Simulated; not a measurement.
The numbers below are computed, except where a source is named.
The cobalt ion Co14+, configuration [Ne] 3s2 3p1.

Code: a radial shooting solver on a logarithmic mesh with Libxc functionals. Model: scalar-relativistic Kohn-Sham, r2SCAN, spin-polarised, spherical densities, finite nucleus; open shells are filled with parallel spins first; meta-GGA in the generalised Kohn-Sham scheme; Fermi nuclear charge, rms radius 3.7875 fm.

Energy parts (eV):
| part | energy |
|---|---|
| total | -35447.084 |
| kinetic | 35949.784 |
| electron-nucleus | -78557.216 |
| Hartree | 8418.464 |
| exchange-correlation | -1258.116 |

Orbitals (lengths in bohr, moments of r in powers of bohr):
orbital,occ.,eigenvalue (eV),<1/r>,<r^4>
1s up,1,-8074.904,27.03,0.00004645
1s down,1,-8073.672,27.04,0.00004643
2s up,1,-1346.872,5.893,0.009685
2s down,1,-1346.201,5.893,0.009631
2p up,3,-1218.197,5.764,0.007240
2p down,3,-1216.896,5.762,0.007208
3s up,1,-465.9663,2.193,0.3527
3s down,1,-460.1535,2.184,0.3576
3p up,1,-425.6251,2.115,0.3613
3p down,0,-420.0676,2.109,0.3664

The highest occupied level is 3p up at -425.63 eV. The density falls to 0.001 e/bohr^3 at r = 1.55 bohr. The electron density at the nucleus is 1.748e+04 e/bohr^3 (large components only). For comparison, the ionisation energy in NIST's Atomic Spectra Database is 441 eV (semi-empirical). In exact Kohn-Sham theory the highest level is minus the ionisation energy, but local and semilocal functionals leave it too shallow, through self-interaction and a potential that decays too fast; potentials with the right tail come closer. Summed over all electrons, <r^2> = 1.991 bohr^2, which gives a Langevin (diamagnetic) susceptibility term of -1.58 x 10^-6 cm^3/mol. Spin moment in Bohr magnetons: 1.

Timing: the calculation behind this needed 0.1 s of wall time on one thread (processor not recorded).
